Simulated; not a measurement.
Consider the redistribution: `F[SiH](F)[NH][GeH3]` + `B/C(C)=C/F` → `C/[C]([GeH3])=C\F` + `BN[SiH](F)F`.

Isolated molecules relaxed with PBE0-D4/def2-TZVP; ΔE leaves out vibrations. CCSD(T)/CBS is the MP2 limit (def2-TZVPP, def2-QZVPP) plus CCSD(T) − MP2 in def2-TZVPP, frozen cores. Double bonds are as drawn, so ΔE can hold a change between cis and trans. Functionals use def2-TZVPP. B3LYP here is the variant with VWN-RPA as its local correlation; programs differ in this. For Ge outer-core shells are correlated without core-valence functions, which leaves a few kJ/mol of doubt a bond. Scalar relativity is left out up to krypton. Each species was taken in one conformer, which may not be the lowest.

`F[SiH](F)[NH][GeH3]`:

```xyz
10

F    -1.850   -0.690    1.473
Si   -1.440   -0.602   -0.061
F    -2.081    0.767   -0.551
N     0.227   -0.565   -0.296
Ge    1.411    0.795    0.126
H    -2.061   -1.737   -0.764
H     0.651   -1.414   -0.637
H     2.096    1.287   -1.160
H     2.470    0.253    1.100
H     0.578    1.905    0.770
```

`B/C(C)=C/F`:

```xyz
11

B    -0.143    1.189    1.030
C    -0.103    0.025    0.045
C     1.141   -0.452   -0.644
C    -1.294   -0.550   -0.160
F    -1.479   -1.579   -0.980
H    -1.184    1.501    1.535
H     0.849    1.799    1.307
H     1.592    0.360   -1.219
H     1.886   -0.766    0.091
H     0.953   -1.287   -1.319
H    -2.218   -0.240    0.316
```

`C/[C]([GeH3])=C\F`:

```xyz
12

C     0.370   -1.161    0.936
C     0.038    0.132    0.261
Ge   -0.379    0.150   -1.634
C     0.011    1.294    0.894
F     0.280    1.412    2.204
H     1.243   -1.630    0.473
H     0.582   -1.020    1.997
H    -0.456   -1.872    0.844
H     0.812   -0.406   -2.436
H    -1.602   -0.744   -1.909
H    -0.677    1.590   -2.080
H    -0.223    2.256    0.451
```

`BN[SiH](F)F`:

Z-matrix (Å, degrees):
```
Si
N 1 1.714
F 1 1.585 2 109.8
F 1 1.585 2 110.1 3 -115.5
H 1 1.465 2 110.9 3 122.3
B 2 1.405 1 124.6 3 -124.5
H 2 1.012 1 118.0 3 55.7
H 6 1.195 2 119.7 1 -179.8
H 6 1.197 2 118.7 1 0.2
```

```tsv
level	ΔE (kJ/mol)
PBE0-D4	-74.9
B3LYP-D4	-73.7
ωB97X-V	-73.5
r2SCAN	-72.6
B3LYP	-73.8
HF/def2-QZVPP	-63.5
SCS-MP2/def2-QZVPP	-74.4
HF/CBS(def2)	-63.3
```

Task: What does CCSD(T)/CBS give? (Best estimate.)

Result: The calculation gave: -77.7 kJ/mol. The listed levels differ from it by 2.8, 4.0, 4.2, 5.1, 3.9, 14.2, 3.3, 14.4 kJ/mol.

Largest T1 diagnostic among the species: 0.012.

In def2-TZVPP, CCSD(T) changes the Hartree–Fock value by −12.7 kJ/mol (the triples alone add −0.9 kJ/mol) and MP2 changes it by −12.1 kJ/mol.

CCSD(T)/CBS has its own doubt, a few kJ/mol and more with outer-core shells, so smaller differences from it don't rank the levels.

Wall-clock times of runs on species here (9 to 12 atoms): PBE0-D4/def2-TZVPP single point (4 runs), 1.7 to 4 s each; B3LYP-D4/def2-TZVPP single point (4 runs), 2.8 to 6.5 s each; wB97X-V/def2-TZVPP single point (4 runs), 4.9 to 11 s each; PBE0-D4/def2-TZVP relaxation (4 runs), 12 to 83 s each; CCSD(T)/def2-TZVPP single point (4 runs), 65 s to 6.5 min each; PBE0-D4/def2-TZVP vibrational analysis (2 runs), 93 s to 2.2 min each. They ran on 2 to 4 threads of various Arm Neoverse and Intel Xeon processors (where recorded). Some hosts were shared, so the times are rough. The program was a development build.
